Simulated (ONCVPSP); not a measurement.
# What one change does to a pseudopotential (Fr (Z = 87), ONCV)

* Element: francium (Fr)
* Generator: ONCVPSP 4.0.1
* Type: optimised norm-conserving Vanderbilt (ONCV)
* Functional: LDA (Perdew-Wang 92)
* Relativity: scalar-relativistic
* Frozen core: [Xe] 4f14 5d10 6s2
* Valence charge: 7
* Reference configuration: 6p6 7s1
* Partial waves: 7s: rc 4.00 bohr, ncon 4, nbas 8, qcut 1.3 1/bohr, 2 projectors, debl 2.8 Ha; 6p: rc 3.35 bohr, ncon 3, nbas 8, qcut 5 1/bohr, 2 projectors, debl 1.4 Ha; d scattering state at 0.03 Ha: rc 3.95 bohr, ncon 4, nbas 8, qcut 2.1 1/bohr, 1 projector
* Local potential: polynomial inside 2.45 bohr (lpopt 5, dvloc0 0 Ha)
* Core correction: Teter function, fcfact 4, rcfact 1.25

In the d channel the program set the typed energies aside and used 0.050 Ha.

Change: core correction Teter function, fcfact 4, rcfact 1.36.

Cutoffs: the cutoffs (Ha) at which the residual kinetic energy of the hardest occupied pseudo-wave falls to 1 and 0.1 mHa per electron; they do not see the model core or the augmentation charge, which bear on the density cutoff. Errors are all-electron minus pseudo energies relative to the spin-unpolarised reference configuration.

Predict the effect on cutoff, ghosts and configuration errors.

The potential gets neither clearly harder nor softer (4.4 Ha and 7.2 Ha → 4.4 Ha and 7.2 Ha); of the 3 tests that both files solve, the error grows in 0 and shrinks in 1 by more than 15 % and 0.3 meV (median size 0.6 → 0.6 meV); neither file shows a bound ghost. A model core, the more so a compact one, raises the density cutoff, which this test does not measure.

| quantity | base | changed |
| --- | --- | --- |
| cutoff, loose | 4.4 Ha | 4.4 Ha |
| cutoff, tight | 7.2 Ha | 7.2 Ha |
| bound ghosts | none | none |
| GHOST(+) flags under 300 eV | s at 10.7 eV, s at 85.8 eV | s at 10.7 eV, s at 85.8 eV |
| tests with a reliable result | 3 of 4 | 3 of 4 |
| error for 6p6 7s0, meV [ΔE 4.19 eV] | +0.9 | +0.6 |
| error for 6p6 7s0.5, meV [ΔE 1.63 eV] | +0.6 | +0.6 |
| error for 6p6 7s0 7p1, meV [ΔE 1.73 eV] | -0.1 | -0.3 |
| s: phases at 4.05 bohr within 0.05 rad from the reference energy up to (Ha; the scan ends near 5) | 0.2 | 0.2 |
| p: phases at 3.41 bohr within 0.05 rad from the reference energy up to (Ha; the scan ends near 5) | 2.7 | 2.7 |
| d: phases at 4.00 bohr within 0.05 rad from the reference energy up to (Ha; the scan ends near 5) | 0.8 | 0.8 |
| rms error of d²Exc/dni dnj with the model core, mHa | 1.65 | 0.97 |

Base: The cutoffs count occupied waves only; projector 2 of the s channel, the hardest unoccupied one, needs 14 Ha at the loose tolerance. Changed file: The cutoffs count occupied waves only; projector 2 of the s channel, the hardest unoccupied one, needs 14 Ha at the loose tolerance.

Time and hardware: two timed runs behind this took 6 s of wall time each, on one thread (processor not recorded).
